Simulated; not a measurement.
Reaction (ligand exchange at the Al–C bond): `[F][AlH][CH2]S` + `C=C(O)[SiH3]` → `C=C([SiH3])[O][AlH][F]` + CH₃SH

Isolated molecules relaxed with PBE0-D4/def2-TZVP; ΔE leaves out vibrations. CCSD(T)/CBS adds triple-zeta CCSD(T) − MP2 to the extrapolated MP2 energy (def2 sets, frozen cores). This one scheme is used for every species. DFT in def2-TZVPP. One conformer a species, not always the lowest.

```json
{"level": "ωB97M-V", "ΔE (kcal/mol)": "-33.0", "difference from CCSD(T)/CBS": "0.7"}
{"level": "B2PLYP", "ΔE (kcal/mol)": "-34.8", "difference from CCSD(T)/CBS": "-1.1"}
{"level": "r2SCAN", "ΔE (kcal/mol)": "-33.4", "difference from CCSD(T)/CBS": "0.3"}
{"level": "HF/def2-TZVPP", "ΔE (kcal/mol)": "-37.3", "difference from CCSD(T)/CBS": "-3.6"}
{"level": "MP2/def2-TZVPP", "ΔE (kcal/mol)": "-34.7", "difference from CCSD(T)/CBS": "-1.0"}
{"level": "CCSD(T)/def2-TZVPP", "ΔE (kcal/mol)": "-34.1", "difference from CCSD(T)/CBS": "-0.4"}
{"level": "HF/def2-QZVPP", "ΔE (kcal/mol)": "-37.5", "difference from CCSD(T)/CBS": "-3.8"}
{"level": "SCS-MP2/def2-QZVPP", "ΔE (kcal/mol)": "-35.0", "difference from CCSD(T)/CBS": "-1.3"}
{"level": "HF/CBS(def2)", "ΔE (kcal/mol)": "-37.5", "difference from CCSD(T)/CBS": "-3.8"}
{"level": "MP2/CBS(def2)", "ΔE (kcal/mol)": "-34.2", "difference from CCSD(T)/CBS": "-0.5"}
{"level": "CCSD(T)/CBS", "ΔE (kcal/mol)": "-33.7", "difference from CCSD(T)/CBS": "0"}
```

Largest T1 diagnostic among the species: 0.013.

From PBE to PBE0 (25 % exact exchange), in def2-TZVPP and without D4, ΔE moves by −1.0 kcal/mol. In def2-TZVPP, CCSD(T) changes the Hartree–Fock value by +3.2 kcal/mol (the triples alone add +0.5 kcal/mol) and MP2 changes it by +2.6 kcal/mol.

CCSD(T)/CBS has its own doubt, a few kJ/mol and more with outer-core shells, so smaller differences from it don't rank the levels.

Wall times of runs on species here (6 to 12 atoms): PBE0-D4/def2-TZVPP single point (4 runs), 0.35 to 4.4 s each; wB97M-V/def2-TZVPP single point (4 runs), 1.1 to 16 s each; PBE0-D4/def2-TZVP relaxation (4 runs), 2.7 to 52 s each; PBE0-D4/def2-TZVP vibrational analysis (3 runs), 7.5 s to 2.1 min each. They ran on 2 to 4 threads of various Arm Neoverse and Intel Xeon processors. The hosts were shared, so the times are rough. The program was a development build.
